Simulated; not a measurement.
All-electron atom: Sg VI in [Rn] 5f14 6d1. All-electron calculation, Dirac Kohn-Sham, BLYP, spin-unpolarised, spherical densities, finite nucleus; open shells fill j = l - 1/2 first; Fermi nuclear charge, rms radius 5.97 fm (estimated from 0.836 A^(1/3) + 0.57 fm). Program: a radial shooting solver on a logarithmic mesh with Libxc functionals.

Unscreened Slater integrals over Kohn-Sham orbitals (hartree). Large and small components are both included. Empty in this configuration: 6d5/2.

integral,value
"F0(6d3/2,6d3/2)",0.50621
"F2(6d3/2,6d3/2)",0.27590
"F0(6d3/2,5f7/2)",0.61787
"F2(6d3/2,5f7/2)",0.20410
"G3(6d3/2,5f7/2)",0.075935
"G5(6d3/2,5f7/2)",0.059465
"F0(6d3/2,5f5/2)",0.62010
"F2(6d3/2,5f5/2)",0.19947
"G1(6d3/2,5f5/2)",0.084197
"G3(6d3/2,5f5/2)",0.071074
"F0(6d3/2,6p3/2)",0.56012
"F2(6d3/2,6p3/2)",0.29145
"G1(6d3/2,6p3/2)",0.34964
"G3(6d3/2,6p3/2)",0.22064
"F0(6d3/2,6d5/2)",0.49494
"F2(6d3/2,6d5/2)",0.26949
"G2(6d3/2,6d5/2)",0.26851
"G4(6d3/2,6d5/2)",0.18202
"F0(5f7/2,5f7/2)",1.0432
"F2(5f7/2,5f7/2)",0.52576
"F4(5f7/2,5f7/2)",0.34724
"F6(5f7/2,5f7/2)",0.25662
"F0(5f7/2,5f5/2)",1.0564
"F2(5f7/2,5f5/2)",0.53230
"F4(5f7/2,5f5/2)",0.35166
"G2(5f7/2,5f5/2)",0.53104
"G4(5f7/2,5f5/2)",0.35097
"G6(5f7/2,5f5/2)",0.25947
"F0(5f7/2,6p3/2)",0.75149
"F2(5f7/2,6p3/2)",0.30577
"G2(5f7/2,6p3/2)",0.15997
"G4(5f7/2,6p3/2)",0.12463
"F0(5f7/2,6d5/2)",0.59457
"F2(5f7/2,6d5/2)",0.18736
"F4(5f7/2,6d5/2)",0.096068
"G1(5f7/2,6d5/2)",0.076339
"G3(5f7/2,6d5/2)",0.065241
"G5(5f7/2,6d5/2)",0.051595
"F0(5f5/2,5f5/2)",1.0702
"F2(5f5/2,5f5/2)",0.53958
"F4(5f5/2,5f5/2)",0.35673
"F0(5f5/2,6p3/2)",0.75560
"F2(5f5/2,6p3/2)",0.30113
"G2(5f5/2,6p3/2)",0.15056
"G4(5f5/2,6p3/2)",0.11844
"F0(5f5/2,6d5/2)",0.59656
"F2(5f5/2,6d5/2)",0.18292
"F4(5f5/2,6d5/2)",0.092501
"G1(5f5/2,6d5/2)",0.069884
"G3(5f5/2,6d5/2)",0.060968
"G5(5f5/2,6d5/2)",0.048539
"F0(6p3/2,6p3/2)",0.64416
"F2(6p3/2,6p3/2)",0.35505
"F0(6p3/2,6d5/2)",0.54361
"F2(6p3/2,6d5/2)",0.27657
"G1(6p3/2,6d5/2)",0.31886
"G3(6p3/2,6d5/2)",0.20182
"F0(6d5/2,6d5/2)",0.48465
"F2(6d5/2,6d5/2)",0.26474
"F4(6d5/2,6d5/2)",0.17946

The calculation behind this took 0.21 s (wall time) on one thread (processor not recorded).
